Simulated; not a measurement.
The numbers below are computed, except where a source is named.
All-electron atom: a nucleus of charge 89.8 with 90 electrons in [Rn] 6d2 7s2. Code: a radial shooting solver on a logarithmic mesh with Libxc functionals. Model: scalar-relativistic Kohn-Sham, SCAN, spin-polarised, spherical densities, finite nucleus; open shells are filled with parallel spins first (spin-orbit coupling, left out, can overturn this in heavy ions); meta-GGA in the generalised Kohn-Sham scheme; Fermi nuclear charge, rms radius 5.7848 fm.

Normalised radial functions P(r) = r R(r), r in bohr:

r	6d up
0.002029	0.0000
0.002817	0.0001
0.003879	0.0002
0.005342	0.0005
0.007415	0.0012
0.01021	0.0026
0.01406	0.0058
0.01952	0.0126
0.02688	0.0254
0.03732	0.0481
0.05139	0.0799
0.07078	0.1119
0.09825	0.1172
0.1353	0.0597
0.1863	-0.0622
0.2587	-0.1658
0.3562	-0.1159
0.4906	0.0933
0.681	0.2670
0.9378	0.1784
1.291	-0.1438
1.793	-0.4790
2.469	-0.6111
3.4	-0.5252
4.72	-0.3339
6.5	-0.1563
8.951	-0.0498
12.43	-0.0096

6d up: eigenvalue -2.282 eV, 3 radial nodes at r = 0.160, 0.432, 1.13 bohr, <r> = 3.24 bohr, 90 % of the charge inside 5.03 bohr.

Empty levels of this run are not shown, since the potential may be unsettled where no density lies.

Time and hardware: the run behind this took 0.55 s of wall time on one thread (processor not recorded).
